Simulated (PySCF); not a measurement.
**Spinor energies of Md⁹⁵⁺ (mendelevium, charge +95)**

Start: [He] 2s2 2p2; 2p1/2 filled at m_j = -1/2, +1/2. Calculated with PySCF 2.14 in an uncontracted even-tempered set (16 s from 100 bohr⁻², ratio 2.4; 14 p from 140 bohr⁻², ratio 2.4; 5 d from 430 bohr⁻², ratio 2.6; 4 f from 650 bohr⁻², ratio 2.6): generalised Hartree-Fock with the X2C-1e Hamiltonian and a Gaussian nucleus; one run each with spin-orbit coupling (SO) switched off, then screened by Boettger's factors.

```json
{"spinor shell": "1s1/2", "electrons": "2", "ε, spin-free (eV)": "-159662.1", "ε, screened SO (eV)": "-159379.0", "weight of nominal j (screened SO)": "1.000", "rms radius, screened SO (bohr)": "0.0131"}
{"spinor shell": "2s1/2", "electrons": "2", "ε, spin-free (eV)": "-40116.0", "ε, screened SO (eV)": "-40027.5", "weight of nominal j (screened SO)": "1.000", "rms radius, screened SO (bohr)": "0.0520"}
{"spinor shell": "2p1/2", "electrons": "2", "ε, spin-free (eV)": "-34719.3", "ε, screened SO (eV)": "-39542.4", "weight of nominal j (screened SO)": "1.000", "rms radius, screened SO (bohr)": "0.0428"}
```

```json
{"quantity": "E (hartree)", "spin-free": "-17654.47395", "screened SO": "-18014.63467"}
{"quantity": "M_J", "spin-free": "0", "screened SO": "0"}
{"quantity": "⟨J²⟩", "spin-free": "2.000", "screened SO": "0.000"}
{"quantity": "⟨L²⟩", "spin-free": "2.000", "screened SO": "1.333"}
{"quantity": "⟨S²⟩", "spin-free": "2.000", "screened SO": "1.333"}
```

Breit and QED terms are absent; they matter most for the inner s and p1/2 levels.

Densities and radii are taken from the X2C orbitals without a picture-change correction, which distorts them close to the nucleus.

Without spin-orbit coupling the j labels of p, d and f shells carry no meaning; the spin-free column gives the mean over the occupied spinors of each nl shell.

Of two timed runs behind this, the shorter needed 5.4 s of wall time and the longer 9.6 s, on one thread of Arm Neoverse V1. The hosts were shared with other jobs, which can slow a run. Work shared with other runs, such as the integrals, isn't counted.
